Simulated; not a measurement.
The protactinium ion Pa12+, configuration [Xe] 4f14 5d10 6s1.

Calculated with a radial shooting solver on a logarithmic mesh with Libxc functionals: Dirac Kohn-Sham, PBE, spin-unpolarised, spherical densities, point nucleus.

Energy parts (Ry):
part                        energy
total                  -54532.8952
kinetic                 66543.5183
electron-nucleus      -139466.4225
Hartree                 19315.8176
exchange-correlation     -925.8086

Orbitals (lengths in bohr, moments of r in powers of bohr; r(90%) holds 90 % of the orbital's charge):
orbital  occ.  eigenvalue (Ry)  <1/r>  r(90%)
1s1/2       2        -8303.633  120.7  0.0256
2s1/2       2        -1555.068  30.41  0.0908
2p1/2       2        -1499.061  30.30  0.0788
2p3/2       4        -1232.421  22.50  0.0922
3s1/2       2        -400.9152  11.07   0.221
3p1/2       2        -375.5554  10.96   0.213
3p3/2       4        -314.2894  8.903   0.238
3d3/2       4        -274.1368  8.806   0.213
3d5/2       6        -261.6425  8.387   0.220
4s1/2       2        -111.1753  4.742   0.466
4p1/2       2        -99.80361  4.627   0.470
4p3/2       4        -83.90174  3.920   0.520
4d3/2       4        -65.79034  3.739   0.530
4d5/2       6        -62.85592  3.592   0.545
4f5/2       6        -39.08604  3.322   0.557
4f7/2       8        -38.32779  3.266   0.565
5s1/2       2        -34.43377  2.105   0.956
5p1/2       2        -30.03675  1.996    1.00
5p3/2       4        -26.24839  1.742    1.10
5d3/2       4        -19.72939  1.543    1.24
5d5/2       6        -19.14029  1.493    1.27
6s1/2       1        -14.65243  1.018    1.85

The highest occupied level is 6s1/2 at -199.36 eV. Summed over all electrons, <r^2> = 20.68 bohr^2, which gives a Langevin (diamagnetic) susceptibility term of -16.4 x 10^-6 cm^3/mol. For comparison, the ionisation energy in NIST's Atomic Spectra Database is 203 eV (theoretical). In exact Kohn-Sham theory the highest level is minus the ionisation energy, but local and semilocal functionals leave it too shallow, through self-interaction and a potential that decays too fast; potentials with the right tail come closer. The density falls to 0.001 e/bohr^3 at r = 2.34 bohr.

Beside tabulated values, note that spin-unpolarised runs miss the spin-polarisation part of the exchange energy of open shells.

Run time: the calculation behind this took 0.19 s on one thread (processor not recorded).
